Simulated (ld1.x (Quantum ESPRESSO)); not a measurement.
# PBE TM dataset for neptunium (Np), scalar-relativistic all-electron reference.

Np (Z = 93), norm-conserving Troullier–Martins (Kleinman–Bylander form), made with ld1.x (Quantum ESPRESSO) 7.5 (PBE, scalar-relativistic). Core [Xe] 4f14 5d10, reference 5f4 6s2 6p6 6d1 7s0 7p0 (charge +2). Waves: 6s (bound): rc 1.98 bohr; 6p (bound): rc 1.68 bohr; 6d (bound): rc 3.04 bohr; 5f (bound): rc 1.06 bohr. Local part: the f channel. Core correction: a·sin(br)/r model core inside 0.60 bohr.

All-electron outer shells of the reference configuration (PBE, scalar-relativistic, ld1.x):

```csv
shell,level (eV),outermost node (bohr),outermost maximum (bohr)
5p,-230.65,0.40,0.69
5d,-117.94,0.42,0.78
6s,-63.28,0.76,1.32
6p,-37.26,0.87,1.58
5f,-17.51,0.43,1.02
7s,-15.17,1.69,3.13
6d,-14.31,1.04,2.24
7p,-10.23,2.11,4.08
```

Calculated quality:

| Item | Value |
| --- | --- |
| Cutoffs needed | 160 Ry and 180 Ry (the cutoffs (Ry, on a coarse ladder) from which the occupation-weighted sum of valence levels, in a spherical-Bessel basis at the reference potential, stays within 10 and 1 mRy of its value at 400 Ry) |
| Ghost test | ghost states, extra bound levels that the all-electron valence spectrum of the same l lacks: s at -386.5 eV, p at -236.0 eV, d at -72.8 eV, s at -15.9 eV; a true bound ghost makes a file unfit for plane-wave use (spherical-Bessel basis up to 400 Ry, 20 bohr box) |
| Configuration tests | 4 of 7 tests not solved or not reliable; not counted: 5f4 6s2 6p6 6d1 7s2 7p0 (solver errors, printed error -1595 eV); 5f3 6s2 6p6 6d2 7s1 7p0 (solver errors, printed error -584 eV); 5f4 6s2 6p6 6d1 7s1 7p0 (solver errors, printed error -2.8 eV); 1 more |

Generation and tests took about 3.6 s on one core of a shared server CPU.
